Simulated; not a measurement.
Si2+, configuration [Ne] 3s2. Calculated with a radial shooting solver on a logarithmic mesh with Libxc functionals: scalar-relativistic Kohn-Sham, SCAN, spin-unpolarised, spherical densities, finite nucleus; meta-GGA in the generalised Kohn-Sham scheme; Fermi nuclear charge, rms radius 3.1224 fm.

Unscreened Slater integrals over Kohn-Sham orbitals (eV).

integral,value
"F0(3s,3s)",12.494
"F0(3s,2p)",16.477
"G1(3s,2p)",1.1650
"F0(3s,2s)",16.383
"G0(3s,2s)",0.92496
"F0(3s,1s)",17.897
"G0(3s,1s)",0.44850
"F0(2p,2p)",46.810
"F2(2p,2p)",21.489
"F0(2p,2s)",44.928
"G1(2p,2s)",26.837
"F0(2p,1s)",65.995
"G1(2p,1s)",8.9169
"F0(2s,2s)",43.722
"F0(2s,1s)",61.855
"G0(2s,1s)",5.0024
"F0(1s,1s)",230.20

Time and hardware: the run behind this took 0.12 s of wall time on one thread (processor not recorded).
